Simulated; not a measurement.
Reactions of CH5BClFOSi, SMILES `FCO[SiH2]BCl`.

Isolated molecules relaxed with PBE0-D4/def2-TZVP; ΔE leaves out vibrations. CCSD(T)/CBS is the MP2 limit (def2-TZVPP, def2-QZVPP) plus CCSD(T) − MP2 in def2-TZVPP, frozen cores. This one scheme is used for every species. DFT in def2-TZVPP. For Br outer-core shells are correlated without core-valence functions, which leaves a few kJ/mol of doubt a bond. Scalar relativity is left out up to krypton. Each species was taken in one conformer, which may not be the lowest. Close contacts that the SMILES don't draw, and that count in the energies: Cl···Al 2.55 Å in `[CH3][Al]([CH3])[O]BCl`; B···O 1.69 Å in `OCBBCl`.

| reaction | CCSD(T)/CBS(def2) (kJ/mol) |
| --- | --- |
| `FCO[SiH2]BCl` + `[CH3][Al]([CH3])[OH]` → `[CH3][Al]([CH3])[O]BCl` + `FCO[SiH3]` | -186 |
| `FCO[SiH2]BCl` + `OC(F)(F)F` → `FC(F)(F)OBCl` + `FCO[SiH3]` | ? |
| `FCO[SiH2]BCl` + `OCO` → `OCBCl` + `O[SiH2]OCF` | -183 |
| `FCO[SiH2]BCl` + `OBCO` → `OCBBCl` + `O[SiH2]OCF` | 30 |
| `FCO[SiH2]BCl` + `[AlH2][Br]` → `FCO[SiH2]Br` + `[AlH2][BH]Cl` | 73 |
| `FCO[SiH2]BCl` + `[SiH3]C([SiH3])[SiH3]` → `FCO[SiH2][SiH3]` + `[SiH3]C([SiH3])BCl` | -38 |
| `FCO[SiH2]BCl` + `N[SiH2]CO` → `N[SiH2]CBCl` + `O[SiH2]OCF` | ? |
| `FCO[SiH2]BCl` + `C=C(O)SC` → `CS[SiH2]BCl` + `C=C(O)OCF` | ? |
| `FCO[SiH2]BCl` + `CC1=C[SiH2]1` → `C[SiH2]BCl` + `FCOC1=C[SiH2]1` | 111 |
| `FCO[SiH2]BCl` + `O=CO` → `O=CBCl` + `O[SiH2]OCF` | -86 |

Fill in the missing values. (Best estimate.)

The program gave: `FCO[SiH2]BCl` + `OC(F)(F)F` → `FC(F)(F)OBCl` + `FCO[SiH3]`: -137.8 kJ/mol; `FCO[SiH2]BCl` + `N[SiH2]CO` → `N[SiH2]CBCl` + `O[SiH2]OCF`: -270.1 kJ/mol; `FCO[SiH2]BCl` + `C=C(O)SC` → `CS[SiH2]BCl` + `C=C(O)OCF`: +44.9 kJ/mol.

Largest T1 diagnostic: 0.016, for `O=CO`.

Wall times of runs on species here (4 to 14 atoms): PBE0-D4/def2-TZVPP single point (27 runs), 1 to 8 s each on 2 to 4 threads, plus one NVIDIA H100 GPU for one of the runs; PBE0-D4/def2-TZVP vibrational analysis (13 runs), 37 s to 4.7 min each on 2 to 4 threads. They ran on various AMD EPYC, Arm Neoverse and Intel Xeon processors (where recorded). Some hosts and some GPUs were shared, and the program was a development build.
